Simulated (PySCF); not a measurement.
CH5BCl2OSi.
Numbering: `[CH3:1][O:2][SiH2:3][B:4]([Cl:5])[Cl:6]` (hydrogens: H7, H8, H9 on C1; H10, H11 on Si3)

Computed by this run: PySCF, PBE0-D3(BJ)/def2-SVP geometry optimisation, gas phase; density fitting, grid level 1; the optimiser is geomeTRIC in internal coordinates, started from a GFN2-xTB structure with every atom displaced at random (about 0.01 Å).

Step 0: E = -36738.2066 eV
```
atom  x, y, z in Å  |  force x, y, z in eV/Å
C1      1.9669    0.3390   -0.3320   -1.512   1.847  -0.110
O2      0.5483    0.2833   -0.4232    1.550   0.451  -0.950
Si3    -0.5156   -0.3745    0.6156    0.985  -0.314   1.073
B4     -2.2247   -0.0420   -0.2178   -1.613  -0.120  -0.033
Cl5    -3.6799   -0.6137    0.5728   -0.147  -0.212   0.335
Cl6    -2.4910    0.7854   -1.6999    0.281   0.377  -0.600
H7      2.3865   -0.6127   -0.1027    0.626  -1.232   0.238
H8      2.3410    0.7147   -1.3036    0.077  -0.179   0.258
H9      2.2385    1.0757    0.4622    0.168  -0.336  -0.296
H10    -0.3501    0.2114    1.9795   -0.248   0.230   0.159
H11    -0.1799   -1.7963    0.8543   -0.167  -0.511  -0.076
```

Step 1: E = -36738.4275 eV
```
atom  x, y, z in Å  |  force x, y, z in eV/Å
C1      2.0003    0.3573   -0.3160    0.230  -0.334   0.076
O2      0.6164    0.3285   -0.4896   -0.181  -0.043   0.037
Si3    -0.4809   -0.3420    0.5715   -0.221   0.091  -0.140
B4     -2.3420   -0.0666   -0.1978    0.314   0.070  -0.092
Cl5    -3.7172   -0.6872    0.6827   -0.075  -0.032   0.024
Cl6    -2.6000    0.7808   -1.7053   -0.009  -0.072   0.137
H7      2.4225   -0.6496   -0.0871   -0.123   0.239  -0.071
H8      2.4703    0.7101   -1.2464   -0.005   0.027  -0.009
H9      2.3027    1.0366    0.5002   -0.002   0.052   0.034
H10    -0.4102    0.3075    1.9218    0.037   0.009   0.010
H11    -0.2220   -1.8053    0.7711    0.036  -0.008  -0.006
```

Q: Estimate the geometry and energy of step 2. (The exact step hangs on the optimiser's Hessian estimate; all steps are aligned on step 1, rigid shifts and turns removed.)

A: E = -36738.4332 eV, largest force 0.114 eV/Å
```
atom  x, y, z in Å  |  force x, y, z in eV/Å
C1      1.9966    0.3507   -0.3146    0.080  -0.073   0.035
O2      0.6103    0.3341   -0.4904   -0.052   0.004  -0.018
Si3    -0.4853   -0.3322    0.5709   -0.053   0.023  -0.019
B4     -2.3332   -0.0674   -0.1974    0.096   0.031  -0.051
Cl5    -3.7112   -0.6982    0.6770   -0.031  -0.023   0.017
Cl6    -2.5965    0.7767   -1.7005   -0.008  -0.017   0.044
H7      2.4066   -0.6560   -0.0993   -0.033   0.042  -0.017
H8      2.4688    0.7129   -1.2408   -0.009   0.017   0.005
H9      2.3010    1.0219    0.5099   -0.008   0.004  -0.006
H10    -0.4046    0.3214    1.9196    0.010  -0.002   0.002
H11    -0.2126   -1.7937    0.7707    0.007  -0.006   0.007
```

The energy changes by -0.0057 eV. The first-order estimate −F·Δx gives -0.0090 eV and the mean of the old and new forces, exact on a quadratic surface, -0.0058 eV. The step makes an angle of 73° with the force vector and moves no atom by more than 0.021 Å.

The cost below is that of the whole optimisation. The run took 60 s of wall time on one thread of an Intel Xeon Platinum 8488C, shared host with 96 logical CPUs at a one-minute load of 69, and the process peaked at 0.53 GiB of memory.
